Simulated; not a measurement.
The neptunium ion Np67+, 26 electrons, occupied as [Ar] 3d8. All-electron calculation, scalar-relativistic Kohn-Sham, PBEsol, spin-polarised, spherical densities, finite nucleus; open shells are filled with parallel spins first (spin-orbit coupling, left out, can overturn this in heavy ions); Fermi nuclear charge, rms radius 5.7436 fm. Program: a radial shooting solver on a logarithmic mesh with Libxc functionals.

Normalised radial functions P(r) = r R(r), r in bohr:

r	3p down
0.0005973	0.0100
0.0007413	0.0141
0.00092	0.0199
0.001142	0.0281
0.001417	0.0396
0.001759	0.0558
0.002183	0.0785
0.002709	0.1101
0.003362	0.1538
0.004173	0.2140
0.005179	0.2956
0.006428	0.4045
0.007978	0.5466
0.009822	0.7190
0.01219	0.9353
0.01513	1.1817
0.01878	1.4358
0.0233	1.6543
0.02892	1.7684
0.0359	1.6872
0.04455	1.3168
0.05529	0.6023
0.06862	-0.4149
0.08517	-1.5498
0.1057	-2.4888
0.1301	-2.9028
0.1615	-2.6776
0.2005	-1.9388
0.2488	-1.0734
0.3088	-0.4340
0.3832	-0.1201
0.4756	-0.0209

3p down: eigenvalue -8808.0 eV, 1 radial node at r = 0.0632 bohr, <r> = 0.145 bohr, 90 % of the charge inside 0.215 bohr.

The run behind this took 0.12 s of wall time on one thread (processor not recorded).
